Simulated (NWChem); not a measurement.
```tsv
	SMILES	formula	geometry optimised at
A	[SiH3][O][InH2]	InSiH5O	PBE0/def2-SVP
B	O=S(=O)=O	SO3	PBE0/def2-SVP
C	[O]=[Cr](=[O])=[O]	CrO3	PBE0/def2-SVP
D	[O]=[Mo](=[O])=[O]	MoO3	PBE0/def2-SVP
```

Task: Rank by static isotropic polarisability, lowest first, as NWChem gives it at PBE0/def2-SVPD; def2 core potentials past Kr. Flexible species stand in one conformer each, which need not be the lowest.

Result: B (28.7 bohr³), C (36.9 bohr³), D (42.2 bohr³), A (68.5 bohr³)
